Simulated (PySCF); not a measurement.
# A survey of ³³S NMR shifts

Fast rotation and ring inversion assumed for equivalent nuclei, relativity neglected, in vacuum, one conformer. PBE0/pcSseg-1 with gauge-including orbitals; GFN2-xTB structure; PySCF 2.14.0 with density-fitted response routines.

Shieldings were converted by a linear fit to measured shifts: ³³S: δ = 158.28 − 0.937σ (rms 33.3 ppm, 20 shifts vs sulfate, solution or neat liquid). A few per cent of atoms miss by over 2 rms, more outside the fitted compound classes.

(1) Give the ³³S shifts of `CCCOS(C)(=O)=O`, `CC(=O)c1ccsc1C(=O)F`.

(2) Order these by ³³S shift, lowest first.
A. O=Cc1cc2[nH]ccc2s1
B. CC(C)CS(=O)(=O)O
C. PP1CCSCC1
D. CC(=O)c1ccc(C(=O)F)s1

Answers

(1) 
```csv
compound,environment,δ (ppm)
CCCOS(C)(=O)=O,sulfonyl sulfur,-18
CC(=O)c1ccsc1C(=O)F,aromatic ring sulfur,-72
```

(2) C (-290 ppm, sulfide sulfur), A (-181 ppm, aromatic ring sulfur), D (-77 ppm, aromatic ring sulfur), B (-8 ppm, sulfonyl sulfur).

Run times: 6 timed runs behind this (PBE0/pcSseg-1 NMR shielding; inputs of 15 to 18 atoms) took 23 s to 2.2 min of wall time each (median 34 s), on one thread of AMD EPYC 9R45 (where recorded). Some hosts were shared with other jobs.
